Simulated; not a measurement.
Reactions of C$_{2}$H$_{8}$AlNSi (`C[N]1[AlH][CH]1[SiH3]`).

Program: an electronic-structure code. Geometries: PBE0-D4/def2-TZVP. ΔE: electronic, gas phase. CBS: MP2 limit from def2 TZ/QZ plus the TZ coupled-cluster correction, frozen cores. This one scheme is used for every species, atoms too. Open shells (•) are unrestricted, without spin–orbit coupling. Spin–orbit coupling would lower the free atoms: a little for Al, C, Si. def2 core potentials past Kr. Bonds to Te are less sure, by a few kJ/mol each and by 10 to 20 or more in all where they break to atoms, as the def2 sets lack core-valence functions. Each species was taken in one conformer, which may not be the lowest.

Question: Order these by ΔE at CCSD(T)/CBS, lowest first. (Estimate.)
A. `C[N]1[AlH][CH]1[SiH3]` → `[CH3][Al]1[NH][SiH]1C`
B. `C[N]1[AlH][CH]1[SiH3]` + `CNB[SiH3]` → `CN([SiH3])B[SiH3]` + `C[N]1[CH2][AlH]1`
C. `C[N]1[AlH][CH]1[SiH3]` → `C[N]1[CH2][AlH]1` + `[SiH2]`
D. `C[N]1[AlH][CH]1[SiH3]` → Al• + 2 C• + 8 H• + N• + Si•
E. `C[N]1[AlH][CH]1[SiH3]` + `OB(O)[TeH]` → `OB(O)[Te][SiH3]` + `C[N]1[CH2][AlH]1`
F. `C[N]1[AlH][CH]1[SiH3]` + `NC(O)(F)F` → `OC(F)(F)N[SiH3]` + `C[N]1[CH2][AlH]1`
G. `C[N]1[AlH][CH]1[SiH3]` → `C=C([SiH3])[NH][AlH2]`
H. `C[N]1[AlH][CH]1[SiH3]` → `C[C]1(N)[AlH][SiH2]1`

Answer: A (-2.53 eV), G (-1.31 eV), E (-0.64 eV), F (-0.42 eV), B (-0.24 eV), H (+0.61 eV), C (+2.51 eV), D (+45.13 eV).

Largest T1 diagnostic: 0.018, for Al•.

Wall-clock times of runs on species here (3 to 15 atoms): PBE0-D4/def2-TZVP relaxation (12 runs), 1.3 to 55 s each; PBE0-D4/def2-TZVP vibrational analysis (7 runs), 0.9 s to 4.5 min each. They ran on 2 to 4 threads of various AMD EPYC, Arm Neoverse and Intel Xeon processors (where recorded). Some hosts were shared with other jobs. The program was a development build.
